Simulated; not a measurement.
Consider the formal exchange of groups at the Se–Si bond: `C[Se][SiH3]` + acetaldehyde → `C[Se]C(C)=O` + SiH₄.

Isolated molecules relaxed with PBE0-D4/def2-TZVP; ΔE leaves out vibrations. CCSD(T)/CBS is the MP2 limit (def2-TZVPP, def2-QZVPP) plus CCSD(T) − MP2 in def2-TZVPP, frozen cores. This one scheme is used for every species. DFT in def2-TZVPP. B3LYP here is the variant with VWN-RPA as its local correlation; programs differ in this. For Se outer-core shells are correlated without core-valence functions, which leaves a few kJ/mol of doubt a bond. Scalar relativity is left out up to krypton. One conformer a species, not always the lowest.

`C[Se][SiH3]`:

Z-matrix (Å, degrees):
```
C
Se 1 1.958
H 1 1.088 2 106.4
H 1 1.088 2 110.3 3 118.7
H 1 1.088 2 110.3 3 -118.7
Si 2 2.266 1 96.6 3 179.7
H 6 1.484 2 106.4 1 179.9
H 6 1.487 2 111.1 1 60.1
H 6 1.487 2 111.1 1 -60.3
```

`CC=O`:

Z-matrix (Å, degrees):
```
C
C 1 1.494
H 1 1.089 2 111.0
H 1 1.095 2 109.4 3 121.8
H 1 1.095 2 109.4 3 -121.8
O 2 1.200 1 124.8 3 -0.1
H 2 1.113 1 115.0 3 179.9
```

`C[Se]C(C)=O`:

```xyz
11

C    -1.139    1.342    0.179
Se   -0.106    1.011   -1.436
C     0.913   -0.570   -0.966
C     0.714   -1.154    0.401
O     1.660   -1.018   -1.786
H    -1.742    2.224   -0.034
H    -1.799    0.505    0.399
H    -0.487    1.553    1.024
H     0.958   -0.420    1.172
H    -0.329   -1.447    0.543
H     1.359   -2.026    0.504
```

SiH₄:

Cartesian coordinates in Å:
```
Si 0.000 0.000 0.000
H -0.473 -0.392 1.351
H 0.395 1.431 0.010
H -1.091 -0.205 -0.985
H 1.169 -0.834 -0.376
```

Problem. Is it downhill or uphill in electronic energy at CCSD(T)/CBS, and by how much? (An estimate is asked.)

Solution. Computed: Uphill: ΔE = +13.9 kcal/mol.

Problem. What do these levels give: PBE-D4, r2SCAN-D4, ωB97X-V, ωB97M-V, B3LYP, HF/def2-TZVPP, SCS-MP2/def2-TZVPP, CCSD/def2-TZVPP, CCSD(T)/def2-TZVPP, HF/def2-QZVPP, MP2/def2-QZVPP, MP2/CBS(def2)? (Estimate.)

Solution. Computed: PBE-D4 10.4, r2SCAN-D4 10.8, ωB97X-V 13.5, ωB97M-V 13.7, B3LYP 12.7, HF/def2-TZVPP 18.2, SCS-MP2/def2-TZVPP 13.2, CCSD/def2-TZVPP 14.2, CCSD(T)/def2-TZVPP 12.8, HF/def2-QZVPP 18.2, MP2/def2-QZVPP 13.3, MP2/CBS(def2) 13.8 kcal/mol.

Largest T1 diagnostic among the species: 0.014.

From PBE to PBE0 (25 % exact exchange), in def2-TZVPP and without D4, ΔE moves by +2.7 kcal/mol. The D4 term adds −1.0 kcal/mol with B3LYP and −0.5 kcal/mol with PBE0; it sums over pairs of atoms, weighted by their polarisabilities, and B3LYP, whose exchange is more repulsive, gets the larger term. In def2-TZVPP, CCSD(T) changes the Hartree–Fock value by −5.4 kcal/mol (the triples alone add −1.4 kcal/mol) and MP2 changes it by −5.6 kcal/mol.

Wall-clock times of runs on species here (5 to 11 atoms): PBE-D4/def2-TZVPP single point (4 runs), 0.6 to 5.5 s each on 2 to 4 threads; B97M-V/def2-TZVPP single point (3 runs), 2 to 22 s each on 2 to 4 threads; wB97X-V/def2-TZVPP single point (4 runs), 1.9 to 18 s each on 2 to 4 threads; CCSD(T)/def2-QZVPP single point, 12 s on 2 threads; PBE0-D4/def2-TZVP vibrational analysis (3 runs), 9 s to 4 min each on 2 to 4 threads; CCSD(T)/def2-TZVPP single point (4 runs), 1 s to 4.7 min each on 2 to 4 threads. They ran on Arm Neoverse V1 or Arm Neoverse V2 (where recorded). Some hosts were shared with other jobs. The program was a development build.
